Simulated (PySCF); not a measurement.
## C₅H₈O₂: calculation and literature

Cartesian coordinates in Å; atom numbers follow the order of the lines, from 1:
```xyz
15

C     2.700    0.285    0.414
O     1.459   -0.377    0.579
C     0.410    0.200   -0.019
O     0.492    1.218   -0.660
C    -0.839   -0.567    0.207
C    -1.843   -0.583   -0.921
C    -2.121    0.225    0.293
H     2.673    1.288    0.866
H     3.451   -0.336    0.916
H     2.948    0.396   -0.652
H    -0.732   -1.459    0.826
H    -2.395   -1.512   -1.080
H    -1.552   -0.046   -1.828
H    -2.873   -0.126    1.003
H    -2.019    1.310    0.210
```

The experiment to reproduce: δ 13C C5 12.2; C6/C7 7.7; δ 1H H11 1.61 ppm (measured; solution, not stated per compound (mostly CDCl3 or CCl4); Pretsch, Buehlmann, Badertscher, Structure Determination of Organic Compounds, 4th ed. (2009)). Coupling constants: 3J(H11,H12) (cis) 8.0 Hz, 3J(H11,H13) (trans) 4.6 Hz, 2J(H12,H13) -3.4 Hz.

Level of theory: J couplings at B3LYP/pcJ-1 (without the spin–dipole term), PBE0-D3(BJ)/def2-SVP geometry, shielding tensors at B97-2/pcSseg-2 (GIAO), in PySCF (non-relativistic Hamiltonian, a single conformation, one averaged value for each set of equivalent atoms, no solvent).

(1) How close does the calculation come?

(2) How far are the unscaled 13C shifts from the references?

## Answers

(1) 
Reference values: measured (solution, not stated per compound (mostly CDCl3 or CCl4); Pretsch, Buehlmann, Badertscher, Structure Determination of Organic Compounds, 4th ed. (2009)).
| atoms | quantity | reference | computed | computed, scaled |
| --- | --- | --- | --- | --- |
| C5 | δ 13C | 12.2 | 14.4 | 11.1 |
| C6/C7 | δ 13C | 7.7 | 11.2 | 8.1 |
| H11 | δ 1H | 1.61 | 1.55 | – |

Computed shifts are σ(ref) − σ with the named reference compound (TMS for H and C) calculated as an isolated molecule at the same level. The measured values may be among those fitted. Scaled to experiment by linear calibration (H and C: mostly CDCl3 data, vs TMS): 13C: δ = 175.28 − 0.971σ (rms 2.1 ppm, 43 shifts). Occasional misses reach two or three times the rms, and more in compound classes unlike the fitted ones.

Coupling constants in Hz:
| coupling | reference | computed | source |
| --- | --- | --- | --- |
| 3J(H11,H12) cis | 8.0 | 9.1 | measured; solution (compiled); Pretsch, Buehlmann, Badertscher, Structure Determination of Organic Compounds, 4th ed., Springer 2009 |
| 3J(H11,H13) trans | 4.6 | 5.2 | measured; solution (compiled); Pretsch, Buehlmann, Badertscher, Structure Determination of Organic Compounds, 4th ed., Springer 2009 |
| 2J(H12,H13) | -3.4 | -4.2 | measured; solution (compiled); Pretsch, Buehlmann, Badertscher, Structure Determination of Organic Compounds, 4th ed., Springer 2009 |

(2) Mean signed difference +2.85 ppm, mean absolute 2.85 ppm over 2 comparisons; the largest is +3.5 ppm at C6/C7 (three-membered-ring carbon).

6 of the 11 published NMR values on file for this molecule are compared.

Unscaled 3J(H,H) at this level run about 10 % above measured values.

Wall-clock times with 15 atoms in the input: B3LYP/pcJ-1 indirect spin-spin coupling, 46 s; B97-2/pcSseg-2 NMR shielding, 65 s. They ran on one thread (processor not recorded). The times give a sense of scale, and aren't a controlled comparison.
